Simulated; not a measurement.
Reaction (cleavage of the As–B bond): `B[AsH]N` + CH₃NH₂ → `CN[AsH]N` + BH₃

Program: an electronic-structure code. Geometries: PBE0-D4/def2-TZVP. ΔE: electronic, gas phase. CCSD(T)/CBS adds triple-zeta CCSD(T) − MP2 to the extrapolated MP2 energy (def2 sets, frozen cores). This one scheme is used for every species. Functionals use def2-TZVPP. B3LYP here is the variant with VWN-RPA as its local correlation; programs differ in this. HSE06 is defined as in plane-wave codes. For As outer-core shells are correlated without core-valence functions, which leaves a few kJ/mol of doubt a bond. Scalar relativity is left out up to krypton. Each species was taken in one conformer, which may not be the lowest.

```tsv
level	ΔE (kJ/mol)
BHLYP-D4	34.5
CAM-B3LYP-D4	35.6
ωB97M-V	37.2
B3LYP	42.2
HSE06	52.1
HF/def2-SVP	35.5
MP2/def2-QZVPP	35.8
SCS-MP2/def2-QZVPP	30.8
```

What does CCSD(T)/CBS give? (Best estimate.)

The program gave: +41.4 kJ/mol. The listed levels differ from it by -6.9, -5.8, -4.2, 0.8, 10.7, -5.9, -5.6, -10.6 kJ/mol.

Largest T1 diagnostic among the species: 0.014.

The D4 term adds −5.1 kJ/mol with B3LYP and −2.8 kJ/mol with PBE0; it sums over pairs of atoms, weighted by their polarisabilities, and B3LYP, whose exchange is more repulsive, gets the larger term. From BLYP to BHLYP (50 % exact exchange), in def2-TZVPP and without D4, ΔE moves by −5.0 kJ/mol.

CCSD(T)/CBS has its own doubt, a few kJ/mol and more with outer-core shells, so smaller differences from it don't rank the levels.

Wall-clock times of runs on species here (4 to 11 atoms): PBE0-D4/def2-TZVPP single point (4 runs), 0.45 to 2.9 s each; B3LYP-D4/def2-TZVPP single point (4 runs), 0.55 to 4.5 s each; wB97M-V/def2-TZVPP single point (4 runs), 1.5 to 12 s each; PBE0-D4/def2-TZVP vibrational analysis (4 runs), 3.5 s to 2.5 min each. They ran on 2 to 4 threads of Arm Neoverse V1 or Arm Neoverse V2 (where recorded). Some hosts were shared, so the times are rough. The program was a development build.
